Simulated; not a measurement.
All-electron atom: the plutonium ion Pu+ in [Rn] 5f6 7s1.

Method: Dirac Kohn-Sham, LDA (Slater exchange, Perdew-Wang correlation), spin-unpolarised, spherical densities, point nucleus; open shells fill j = l - 1/2 first; computed with a radial shooting solver on a logarithmic mesh with Libxc functionals.

Energy parts (hartree):
total: -29677.1327
kinetic: 36868.4631
electron-nucleus: -77085.8651
Hartree: 11023.7695
exchange-correlation: -483.5001

Orbitals (lengths in bohr, moments of r in powers of bohr; <r^-3> diverges for s and p1/2):
\begin{tabular}{lrrrr}
orbital & occ. & eigenvalue (hartree) & <r^4> & <r^-3> \\ \hline
1s1/2 & 2 & -4484.109 & 1.743e-07 & - \\
2s1/2 & 2 & -844.4460 & 0.00002340 & - \\
2p1/2 & 2 & -814.7942 & 0.00001331 & - \\
2p3/2 & 4 & -658.2175 & 0.00002607 & 38190 \\
3s1/2 & 2 & -214.7073 & 0.0008323 & - \\
3p1/2 & 2 & -201.2456 & 0.0007035 & - \\
3p3/2 & 4 & -164.9648 & 0.001147 & 9558 \\
3d3/2 & 4 & -143.8455 & 0.0007217 & 1706 \\
3d5/2 & 6 & -136.5741 & 0.0008291 & 1296 \\
4s1/2 & 2 & -55.45474 & 0.01673 & - \\
4p1/2 & 2 & -49.36081 & 0.01695 & - \\
4p3/2 & 4 & -39.78913 & 0.02640 & 2551 \\
4d3/2 & 4 & -30.14537 & 0.02732 & 429.5 \\
4d5/2 & 6 & -28.39832 & 0.03084 & 317.2 \\
4f5/2 & 6 & -15.69673 & 0.03163 & 79.39 \\
4f7/2 & 8 & -15.23288 & 0.03353 & 74.08 \\
5s1/2 & 2 & -12.54177 & 0.2934 & - \\
5p1/2 & 2 & -10.13467 & 0.3495 & - \\
5p3/2 & 4 & -7.79663 & 0.5524 & 620.0 \\
5d3/2 & 4 & -4.28821 & 0.9229 & 86.82 \\
5d5/2 & 6 & -3.94179 & 1.060 & 63.05 \\
6s1/2 & 2 & -2.01908 & 7.365 & - \\
6p1/2 & 2 & -1.32815 & 12.34 & - \\
6p3/2 & 4 & -0.96408 & 23.07 & 90.85 \\
7s1/2 & 1 & -0.33747 & 362.2 & - \\
5f5/2 & 6 & -0.30978 & 16.34 & 6.753 \\
5f7/2 & 0 & -0.27285 & 20.82 & 6.021 \\
6d3/2 & 0 & -0.26984 & 195.2 & 5.162 \\
6d5/2 & 0 & -0.25012 & 241.0 & 3.499 \\
7p1/2 & 0 & -0.21807 & 837.9 & - \\
7p3/2 & 0 & -0.18210 & 1367 & 9.562 \\
\end{tabular}

The highest occupied level is 5f5/2 at -8.430 eV. Summed over all electrons, <r^2> = 73.78 bohr^2, which gives a Langevin (diamagnetic) susceptibility term of -58.4 x 10^-6 cm^3/mol.

Time and hardware: the calculation behind this took 0.22 s on one thread (processor not recorded).
